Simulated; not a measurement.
The hassium ion Hs0.5+, 107.5 electrons, occupied as [Rn] 5f14 6d(up 3, down 3) 7s(up 0.75, down 0.75) (fractional occupations, a model configuration).

Calculated with a radial shooting solver on a logarithmic mesh with Libxc functionals: scalar-relativistic Kohn-Sham, PBE, spin-polarised, spherical densities, point nucleus.

Energy parts (hartree):
total: -42624.7905
kinetic: 55473.4977
electron-nucleus: -112787.1524
Hartree: 15326.4907
exchange-correlation: -637.6265

Orbitals (lengths in bohr, moments of r in powers of bohr; <r^-3> diverges for s and p1/2; r(90%) holds 90 % of the orbital's charge):
| orbital | occ. | eigenvalue (hartree) | <r> | <1/r> | <r^-3> | r(90%) |
|---|---|---|---|---|---|---|
| 1s | 2 | -6437.222 | 0.01044 | 173.9 | - | 0.0198 |
| 2s | 2 | -1287.472 | 0.04386 | 40.92 | - | 0.0693 |
| 2p | 6 | -985.8526 | 0.04359 | 29.84 | 97690 | 0.0717 |
| 3s | 2 | -341.2473 | 0.1142 | 14.66 | - | 0.169 |
| 3p | 6 | -260.4743 | 0.1232 | 11.65 | 25310 | 0.185 |
| 3d | 10 | -208.7965 | 0.1133 | 10.55 | 2337 | 0.175 |
| 4s | 2 | -95.33851 | 0.2441 | 6.402 | - | 0.349 |
| 4p | 6 | -69.22616 | 0.2720 | 5.268 | 7223 | 0.392 |
| 4d | 10 | -49.53959 | 0.2808 | 4.726 | 625.4 | 0.413 |
| 4f | 14 | -30.70093 | 0.2679 | 4.376 | 146.3 | 0.408 |
| 5s | 2 | -23.74741 | 0.4860 | 3.007 | - | 0.683 |
| 5p | 6 | -15.18652 | 0.5602 | 2.477 | 1995 | 0.793 |
| 5d | 10 | -8.16189 | 0.6369 | 2.104 | 149.9 | 0.919 |
| 6s | 2 | -4.02565 | 1.021 | 1.327 | - | 1.44 |
| 6p | 6 | -1.87714 | 1.294 | 1.009 | 353.6 | 1.86 |
| 5f | 14 | -1.72159 | 0.8016 | 1.627 | 23.36 | 1.23 |
| 7s | 1.5 | -0.41731 | 2.696 | 0.4687 | - | 3.94 |
| 6d | 6 | -0.32908 | 2.041 | 0.6339 | 12.46 | 3.16 |

The highest occupied level is 6d at -8.955 eV. Summed over all electrons, <r^2> = 76.20 bohr^2, which gives a Langevin (diamagnetic) susceptibility term of -60.4 x 10^-6 cm^3/mol.

Time and hardware: the calculation behind this needed 0.45 s of wall time on one thread (processor not recorded).
